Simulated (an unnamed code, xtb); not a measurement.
## Two isomers of C5H3F3O

Structure X is `O=C1CC(F)(F)/C1=C/F`, a singlet and structure Y is `Fc1ccc(C(F)F)o1`, a singlet. Both are isolated molecules in the gas phase, relaxed with PBE-D3(BJ)/def2-SVP; the shapes shown needn't be the lowest conformers.

X (Å):

```yaml
atoms:
  - { symbol: C, position_ang: [-0.2266, 0.6292, 1.4405] }
  - { symbol: C, position_ang: [-0.8298, -0.7923, 1.2776] }
  - { symbol: C, position_ang: [0.0374, -0.9486, 0.0029] }
  - { symbol: C, position_ang: [0.5981, 0.4538, 0.2028] }
  - { symbol: C, position_ang: [1.4819, 1.1883, -0.4993] }
  - { symbol: F, position_ang: [-0.6668, -1.1237, -1.1532] }
  - { symbol: F, position_ang: [0.9654, -1.9480, 0.0600] }
  - { symbol: F, position_ang: [1.8359, 2.4144, -0.1428] }
  - { symbol: O, position_ang: [-0.3763, 1.5130, 2.2524] }
  - { symbol: H, position_ang: [-0.5746, -1.4996, 2.0918] }
  - { symbol: H, position_ang: [-1.9218, -0.8111, 1.0893] }
  - { symbol: H, position_ang: [1.9832, 0.8410, -1.4211] }
```

Y (Å):

```yaml
atoms:
  - { symbol: C, position_ang: [-2.2943, -2.1531, 1.0153] }
  - { symbol: C, position_ang: [-2.1869, -0.7886, 0.9094] }
  - { symbol: C, position_ang: [-0.9100, -0.5748, 0.2844] }
  - { symbol: C, position_ang: [-0.3618, -1.8168, 0.0711] }
  - { symbol: C, position_ang: [0.9022, -2.2747, -0.5732] }
  - { symbol: F, position_ang: [-3.2352, -2.9305, 1.5071] }
  - { symbol: F, position_ang: [0.6675, -2.7729, -1.8322] }
  - { symbol: F, position_ang: [1.7418, -1.2050, -0.6938] }
  - { symbol: O, position_ang: [-1.2175, -2.7979, 0.5245] }
  - { symbol: H, position_ang: [-2.9205, -0.0473, 1.2389] }
  - { symbol: H, position_ang: [-0.4451, 0.3821, 0.0257] }
  - { symbol: H, position_ang: [1.4119, -3.0787, 0.0079] }
```

Estimate E(Y) − E(X) at the level CCSD(T)/def2-SVP + ΔMP2/def2-TZVPP.

Calculated at CCSD(T)/def2-SVP + ΔMP2/def2-TZVPP: E(Y) − E(X) = −15.9 kcal/mol, so structure Y lies lower.

How the difference moves with the method:

```csv
level,geometry,E(Y) − E(X) (kcal/mol),departure from the last row (kcal/mol),"job, with rough time for the two"
GFN2-xTB,GFN2-xTB,−26.2,−10.3,optimisation
HF/STO-3G,GFN2-xTB,−24.4,−8.5,"single point, 0.42 s"
r2SCAN-D4/def2-SVP,GFN2-xTB,−15.5,+0.4,"single point, 3.6 s"
PBE-D3(BJ)/def2-SVP,PBE-D3(BJ)/def2-SVP,−14.7,+1.2,"optimisation, 39 s"
HF/def2-SVP,PBE-D3(BJ)/def2-SVP,−14.1,+1.7,part of the CCSD(T) run
MP2/def2-SVP,PBE-D3(BJ)/def2-SVP,−18.3,−2.4,part of the CCSD(T) run
CCSD(T)/def2-SVP,PBE-D3(BJ)/def2-SVP,−15.4,+0.4,single point
CCSD(T)/def2-SVP + ΔMP2/def2-TZVPP,PBE-D3(BJ)/def2-SVP,−15.9,,"single point, 1.9 min"
```

As drawn, Y has 3 C∷C, 2 C∷O in place of 1 C=O, 3 C–C, 1 C=C (∷ is an aromatic bond). Structure X has a 4-membered ring, Y a 5-membered ring (with an aromatic ring).

The levels shown agree on the order. The largest departure from CCSD(T)/def2-SVP + ΔMP2/def2-TZVPP is that of GFN2-xTB, 10.3 kcal/mol. The last row adds to CCSD(T) the change of the MP2 difference between the two basis sets, here −0.4 kcal/mol.

With thermal terms from frequencies at re-optimised GFN2-xTB minima (ideal gas, soft modes damped towards free rotors, one conformer each, 298.15 K, 1 atm): the zero-point term adds +1.3 kcal/mol; ΔH is −14.9 and ΔG −14.2 kcal/mol.

The correlated steps freeze 9 core orbitals. Codes used: unnamed code, xtb 6.7.1; the last row on 4 threads of Arm Neoverse V1 on a shared host.
